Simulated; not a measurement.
C₃H₅F₃O (`COC(F)C(F)F`). Total charge 0; spin multiplicity 1.

```xyz
12

C    -0.607    0.353    1.767
O     0.076    0.625    0.557
C    -0.064   -0.342   -0.390
F    -1.353   -0.400   -0.863
C     0.873   -0.004   -1.541
F     0.868   -1.026   -2.426
F     0.461    1.106   -2.177
H    -0.299   -0.617    2.176
H    -0.333    1.142    2.465
H    -1.689    0.357    1.618
H     0.172   -1.345   -0.004
H     1.895    0.150   -1.181
```

List the harmonic frequencies (cm⁻¹, unscaled) at PBE0-D4/def2-TZVP. (An estimate is asked.)

The calculation gave: 72, 107, 166, 187, 251, 341, 399, 561, 602, 789, 918, 1046, 1099, 1135, 1176, 1186, 1215, 1256, 1344, 1376, 1405, 1449, 1479, 1485, 1504, 3012, 3027, 3089, 3109, 3166.

Is this a minimum?

Yes, all 30 modes are real.

Give the ideal-gas thermochemistry at 298.15 K and 1 bar (rigid rotor, harmonic oscillator; point group C1, symmetry number 1).

Zero-point energy 227.0 kJ/mol; H(298) − E = 248.8 kJ/mol; entropy 358.1 J/(mol·K), of which translation 167.9, rotation 115.5, vibration 74.7; G(298) − E = 142.1 kJ/mol. Modes under 100 cm⁻¹ are hindered rotations or soft bends, so the harmonic entropy is rough.

Wall times of runs on this molecule (12 atoms): PBE0-D4/def2-TZVP relaxation, 22 s; PBE0-D4/def2-TZVP vibrational analysis, 2.2 min. They ran on 8 threads of Arm Neoverse V2. The hosts were shared with other jobs. The program was a development build.
